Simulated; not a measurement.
Values are calculated unless marked as measured or tabulated.
In XII, configuration [Ar] 3d9 4s2 4p6 4d3 (not the ground configuration). Level of theory: scalar-relativistic Kohn-Sham, r2SCAN, spin-polarised, spherical densities, finite nucleus; open shells are filled with parallel spins first (spin-orbit coupling, left out, can overturn this in heavy ions); meta-GGA in the generalised Kohn-Sham scheme; Fermi nuclear charge, rms radius 4.6156 fm (a radial shooting solver on a logarithmic mesh with Libxc functionals).

Radial electron density D(r) = 4 pi r^2 rho(r):

```
   r/bohr * D(r) (the largest magnitude, 79.9, reaches the edge; | marks zero)
  0.00169 | *
 0.001921 |  *
 0.002183 |   *
 0.002481 |    *
 0.002797 |     *
 0.003179 |      *
 0.003613 |        *
 0.004107 |         *
 0.004668 |           *
 0.005263 |              *
 0.005981 |                *
 0.006798 |                   *
 0.007726 |                       *
 0.008711 |                          *
 0.009901 |                             *
  0.01125 |                                 *
  0.01279 |                                    *
  0.01454 |                                       *
  0.01639 |                                         *
  0.01863 |                                          *
  0.02117 |                                          *
  0.02406 |                                          *
  0.02735 |                                         *
  0.03083 |                                       *
  0.03505 |                                     *
  0.03983 |                                     *
  0.04527 |                                     *
  0.05145 |                                       *
  0.05801 |                                           *
  0.06593 |                                               *
  0.07494 |                                                   *
  0.08517 |                                                      *
   0.0968 |                                                      *
   0.1091 |                                                   *
    0.124 |                                              *
    0.141 |                                         *
   0.1602 |                                    *
   0.1821 |                                   *
   0.2053 |                                     *
   0.2334 |                                        *
   0.2652 |                                           *
   0.3015 |                                         *
   0.3426 |                                    *
   0.3863 |                            *
   0.4391 |                    *
    0.499 |              *
   0.5672 |            *
   0.6395 |            *
   0.7268 |            *
    0.826 |           *
   0.9388 |         *
    1.067 |      *
    1.203 |   *
    1.367 | *
    1.554 |*
    1.766 *
    2.007 *
    2.263 *
    2.572 *
    2.924 *
```

D(r) has 4 maxima, at r = 0.0208, 0.0908, 0.272, 0.721 bohr, and minima at 0.0408, 0.178, 0.595 bohr, inside which lie 2.00, 11.07, 28.09 electrons.

The run behind this took 0.15 s (wall time) on one thread (processor not recorded).
